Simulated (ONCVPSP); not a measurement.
## Scattering properties, ONCV potential for copper (Cu)

ONCVPSP 4.0.1 input, shortened (lines: element, Z, core and valence counts, functional; n l f; lmax; l rc ep ncon nbas qcut; lloc lpopt rc5 dvloc0; l nproj debl; icmod fcfact rcfact), PBE, non-relativistic:

```
  Cu 29.00    3    4        4      upf
    1    0    2.00
    2    0    2.00
    2    1    6.00
    3    0    2.00
    3    1    6.00
    3    2   10.00
    4    0    1.00
    2
    0    1.40    0.00    4    8   10.90
    1    0.95    0.00    4    7   12.70
    2    0.90    0.00    4    9   21.20
    4    5    0.55   -1.00
    0    3    2.60
    1    2    0.60
    2    2    3.50
    1    0.70    0.00
```

In the p channel the program set the typed energies aside and used -2.613, 0.250 Ha.

The phase is arctan(r·R′/R) of the radial function R(r), unwrapped; energies in Ha, scanned from -6 to 5 Ha. A pole is an energy at which the radial function vanishes at the test radius. The pseudo phase is shifted by a multiple of π to meet the all-electron one at the reference energy, and phase errors are pseudo minus all-electron; the curves can meet again beyond the range given. Levels narrower than the energy grid can be missing from the lists of poles.

```tsv
channel	radius (bohr)	reference energy (Ha)	poles, all-electron	poles, pseudo	unbroken range about the reference energy with phases within 0.05 rad	phase error 1 Ha above the reference energy (rad)
s	1.42	-0.16	-3.82	-3.82	the whole range	-0.000
p	0.96	-2.61	0.23	0.23	the whole range	-0.000
d	0.91	-0.19	2.90	2.90	the whole range	+0.000
```

Phases in the s channel:

| E (Ha) | all-electron | pseudo |
| --- | --- | --- |
| -5.96 | 1.216 | 1.216 |
| -5.40 | 1.136 | 1.136 |
| -4.84 | 0.897 | 0.897 |
| -4.28 | -0.893 | -0.893 |
| -3.72 | -1.616 | -1.616 |
| -3.16 | -1.761 | -1.761 |
| -2.60 | -1.845 | -1.845 |
| -2.04 | -1.921 | -1.921 |
| -1.48 | -2.009 | -2.009 |
| -0.92 | -2.128 | -2.128 |
| -0.36 | -2.312 | -2.312 |
| 0.20 | -2.623 | -2.623 |
| 0.76 | -3.127 | -3.127 |
| 1.32 | -3.675 | -3.675 |
| 1.88 | -4.046 | -4.046 |
| 2.44 | -4.260 | -4.260 |
| 3.00 | -4.390 | -4.390 |
| 3.56 | -4.476 | -4.476 |
| 4.12 | -4.537 | -4.537 |
| 4.68 | -4.583 | -4.583 |

Run time: the ONCVPSP run behind this took 3.9 s on one thread (processor not recorded).
